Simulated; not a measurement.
A set of 12 reactions (ligand exchange), with CCSD(T)/CBS values in kJ/mol:

```csv
reaction,ΔE
`O[SiH2]C(F)[TeH]` + `CN[SiH3]` → `CN([SiH3])[SiH2]O` + `FC[TeH]`,-78.4
`O=C[N]([AlH2])[SiH3]` + `N[SiH2]CF` → `FC[SiH2][NH][AlH2]` + `O=CN[SiH3]`,-39.5
`C#[C][InH2]` + `[SiH3]N[SiH3]` → `[SiH3][N]([SiH3])[InH2]` + `C#C`,-17.9
`F[CH2][InH2]` + `N=C=O` → `O=C=[N][InH2]` + `CF`,-125.4
`CBN([SiH3])[SiH3]` + `OCO` → `CBOCO` + `[SiH3]N[SiH3]`,-22.8
`[NH2][AlH][SiH2]S` + `[SiH3]S` → `[SiH3]S[SiH2]S` + `[NH2][AlH2]`,-63.4
`F[SiH2]Cl` + `NC[SiH3]` → `[SiH3]CN[SiH2]Cl` + H–F,69.4
`N[SiH](N)S` + `N[SiH3]` → `N[SiH](N)N[SiH3]` + H₂S,-10.8
`CC[N](C)[Hf]([Cl])([Cl])[Cl]` + HI → `[Cl][Hf]([Cl])([Cl])[I]` + `CCNC`,-61.7
`C=NB(F)F` + `N[SiH3]` → `FB(F)N[SiH3]` + `C=N`,-52.8
`C=CCS[SiH3]` + `C[O][AlH][SH]` → `C[O][AlH][S][SiH3]` + `C=CCS`,0.7
`B[Si](O)(O)F` + `NC(F)S` → `BNC(F)S` + `O[SiH](O)F`,-169.7
```

Calculated with an electronic-structure code (gas phase, PBE0-D4/def2-TZVP geometries, no zero-point term in ΔE). CCSD(T)/CBS is the MP2 limit (def2-TZVPP, def2-QZVPP) plus CCSD(T) − MP2 in def2-TZVPP, frozen cores. This one scheme is used for every species. Functionals use def2-TZVPP. B3LYP here is the variant with VWN-RPA as its local correlation; programs differ in this. Elements past krypton have def2 core potentials. For Hf, I, In, Te outer-core shells are correlated without core-valence functions, which leaves a few kJ/mol of doubt a bond. Each species was taken in one conformer, which may not be the lowest. Close contacts that the SMILES don't draw, and that count in the energies: Al···F 2.01 Å in `FC[SiH2][NH][AlH2]`.

Question: Give the mean, mean absolute and largest difference (level minus CCSD(T)/CBS, kJ/mol) for: r2SCAN-D4, ωB97X-V, ωB97M-V, B2PLYP, PBE, PBE0, B3LYP, HF/def2-TZVPP, MP2/def2-TZVPP, SCS-MP2/def2-TZVPP, CCSD/def2-TZVPP, CCSD(T)/def2-TZVPP, SCS-MP2/def2-QZVPP, HF/CBS(def2). (An estimate is asked.)

Answer: the program gave:
| level | mean | mean absolute | largest |
| --- | --- | --- | --- |
| r2SCAN-D4 | 3.0 | 4.3 | 9.0 |
| ωB97X-V | 2.9 | 3.8 | 13.2 |
| ωB97M-V | 1.7 | 3.6 | 12.4 |
| B2PLYP | 1.9 | 4.6 | 13.2 |
| PBE | 8.1 | 9.6 | 20.2 |
| PBE0 | 5.3 | 7.7 | 17.4 |
| B3LYP | 4.7 | 8.2 | 19.0 |
| HF/def2-TZVPP | -1.0 | 12.5 | 31.6 |
| MP2/def2-TZVPP | -1.3 | 3.7 | -9.3 |
| SCS-MP2/def2-TZVPP | -0.5 | 4.1 | 10.4 |
| CCSD/def2-TZVPP | 1.4 | 4.2 | 12.8 |
| CCSD(T)/def2-TZVPP | 1.3 | 3.2 | 9.2 |
| SCS-MP2/def2-QZVPP | -1.3 | 3.3 | -7.0 |
| HF/CBS(def2) | -1.5 | 12.7 | 30.5 |

The largest T1 diagnostic in the set is 0.018, for `N=C=O` (customary mark 0.02).

CCSD(T)/CBS is a level of theory with its own doubt, and the functionals carry their triple-zeta basis error, so these figures describe this set and don't rank the functionals.

Wall times of runs on species here (2 to 16 atoms): PBE0-D4/def2-TZVPP single point (46 runs), 0.15 to 10 s each on 2 to 4 threads, plus one NVIDIA H100 GPU for 3 of the runs; B97M-V/def2-TZVPP single point (36 runs), 0.45 to 18 s each on 2 to 4 threads, plus one NVIDIA H100 GPU for 2 of the runs; MP2/def2-QZVPP single point (33 runs), 3.8 to 50 s each on 2 to 4 threads, plus one NVIDIA H100 GPU for 3 of the runs; PBE0-D4/def2-TZVP vibrational analysis (36 runs), 1.2 s to 4.1 min each on 2 to 4 threads, plus one NVIDIA H100 GPU for 2 of the runs. They ran on various AMD EPYC, Arm Neoverse and Intel Xeon processors (where recorded). Some hosts and some GPUs were shared, so the times are rough. The program was a development build.
